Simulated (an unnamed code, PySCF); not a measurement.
System: trans-(1S,2R)-2-fluorocyclopropane-1-carbaldehyde, C$_{4}$H$_{5}$FO (charge 0, singlet). SMILES: [C@@H]1([C@H](C=O)C1)F
Geometry: optimised at B3LYP-D3(BJ)/def2-TZVP (unnamed code).

Harmonic wavenumbers (cm⁻¹) at HF/6-31G* (unnamed code, at its own minimum) and at B3LYP-D3(BJ)/def2-TZVP (PySCF, at the structure above). 6-31G* holds six Cartesian d functions. Modes are numbered in rising order, 27 in all, and paired by that order; shown are modes over 250 cm⁻¹ that lie over 6 % from every other mode at both levels, one of each degenerate set, at most eight drawn at random. The second level is harmonic too, so this factor is not the one that brings values to measured fundamentals.

```
mode  HF/6-31G* (x)  B3LYP-D3(BJ)/def2-TZVP (y)
----  -------------  --------------------------
4               424                         393
6               554                         518
10             1080                         980
22             2024                        1796
23             3132                        2847
```

Task: Fit one scale factor, y = λ·x, by least squares, and use it for mode 5, which lies at 479 cm⁻¹ at HF/6-31G*.

Result: λ = Σxy/Σx² = 14063912/15559092 = 0.9039; the rows scatter about it by 19 cm⁻¹ (root mean square). Prediction for mode 5: 433 cm⁻¹. The wavenumber at B3LYP-D3(BJ)/def2-TZVP is 443 cm⁻¹, so the fit misses by -10 cm⁻¹, against +36 cm⁻¹ without it. The fit is meant for this molecule alone.
